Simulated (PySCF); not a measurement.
C2H3F2, SMILES [CH2]C(F)F, multiplicity 2.

Geometry: B3LYP-D3(BJ)/def2-SVP. The isomer is the one that the SMILES or the coordinates give; other isomers of the formula were not compared.

Two levels are set side by side: PBE/def2-TZVPD (PySCF) and M06-2X/def2-TZVPD (PySCF). Same geometry, gas phase. Differences are taken from unrounded values.

```
quantity                      PBE
---------------------------  ----
α-spin orbital gap (eV)      5.91
β-spin orbital gap (eV)      4.33
dipole moment (D)            2.00
mean polarisability (bohr³)  30.9
```

Q: These are the PBE values. What does M06-2X give? (The exact figures need the calculation; the answer reports its results.)

A: 
```tsv
quantity	M06-2X	PBE minus M06-2X
α-spin orbital gap (eV)	9.23	-3.32
β-spin orbital gap (eV)	9.82	-5.49
dipole moment (D)	2.24	-0.24
mean polarisability (bohr³)	28.5	2.4
```

PBE's more diffuse valence density responds more strongly to a field. Differences between two approximate levels are no errors against the true value.

Rough cost on one machine, each run with all the roots and properties that it gave: M06-2X against PBE about 2 times.
